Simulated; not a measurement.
The numbers below are computed, except where a source is named.
Am, configuration [Rn] 5f7 7s2.

Code: a radial shooting solver on a logarithmic mesh with Libxc functionals. Model: non-relativistic Kohn-Sham, exchange-only LDA, spin-polarised, spherical densities, point nucleus; open shells are filled with parallel spins first (spin-orbit coupling, left out, can overturn this in heavy ions); relativity is left out, which matters for an element this heavy.

Energy parts (Ry):
| part | energy |
|---|---|
| total | -55359.7447 |
| kinetic | 55359.7447 |
| electron-nucleus | -131409.7996 |
| Hartree | 21567.5700 |
| exchange | -877.2598 |

Orbitals (lengths in bohr, moments of r in powers of bohr):
orbital  occ.  eigenvalue (Ry)      <r>
1s down     1        -7887.499  0.01592
1s up       1        -7887.499  0.01592
2s up       1        -1376.691  0.06655
2s down     1        -1376.683  0.06655
2p up       3        -1333.729  0.05608
2p down     3        -1333.724  0.05608
3s up       1        -350.2182   0.1653
3s down     1        -350.1424   0.1653
3p up       3        -328.9830   0.1566
3p down     3        -328.9125   0.1566
3d up       5        -289.1782   0.1355
3d down     5        -289.1242   0.1355
4s up       1        -89.38071   0.3510
4s down     1        -89.33743   0.3509
4p up       3        -79.46822   0.3497
4p down     3        -79.42318   0.3496
4d up       5        -60.92037   0.3446
4d down     5        -60.87026   0.3445
4f up       7        -35.11623   0.3289
4f down     7        -35.04784   0.3287
5s up       1        -19.31781   0.7188
5s down     1        -19.02692   0.7167
5p up       3        -15.40602   0.7476
5p down     3        -15.10177   0.7453
5d up       5         -8.52836   0.8265
5d down     5         -8.19831   0.8239
6s up       1         -2.64940    1.621
6s down     1         -2.40536    1.656
6p up       3         -1.57519    1.835
6p down     3         -1.37933    1.897
5f up       7         -0.71617    1.195
5f down     0         -0.39321    1.250
7s up       1         -0.19860    4.773
7s down     1         -0.18153    5.008

The highest occupied level is 7s down at -2.470 eV. The configuration is held as typed, so some empty levels lie below it. Virial ratio -V/T = 2.00000. The density falls to 0.001 e/bohr^3 at r = 5.49 bohr. Spin moment in Bohr magnetons: 7. The electron density at the nucleus is 6.187e+05 e/bohr^3.

The run behind this took 0.49 s of wall time on one thread (processor not recorded).
